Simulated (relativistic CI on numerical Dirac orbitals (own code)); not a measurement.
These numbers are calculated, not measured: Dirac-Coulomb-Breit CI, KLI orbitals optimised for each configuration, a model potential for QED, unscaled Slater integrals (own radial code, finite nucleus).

The strongest absorption lines from the ground level of an ion, among the configurations computed and to levels below about 1110 eV (vacuum wavelength in nm, gf): 2.3076 (0.2), 3.1590 (1.2), 4.2062 (3.7), 6.8966 (3.2), 9.1435 (0.04).

Which ion is it?
A. Lr35+
B. Mt41+
C. Lr37+
D. Lr33+

A. Lr35+ has 68 electrons and the ground level 5s2 5p6 1S_0; the strongest line goes to 5s2 5p5 5d 1P°_1. The pattern of lines fixes the number of electrons, and along that sequence the line energies rise steadily with the charge (about as its square where n changes within one kind of shell, about linearly where n is kept but much faster in heavy ions where fine structure, which grows about as Z⁴, sets the gap, and irregularly where shells cross), which fixes Z. Configurations outside the model, such as inner-shell arrays, can give stronger lines. At this charge energies of transitions that change n are usually good to better than 1 %, and those within a shell (Δn = 0) to a few per cent.

LS names give the leading component of a level, which can be under half, so a name can repeat, a term be missing and a line seem to break the LS rules.

Run time: the calculation behind this took 1.6 s of wall time on one thread of Arm Neoverse V1. The host was shared with other jobs.
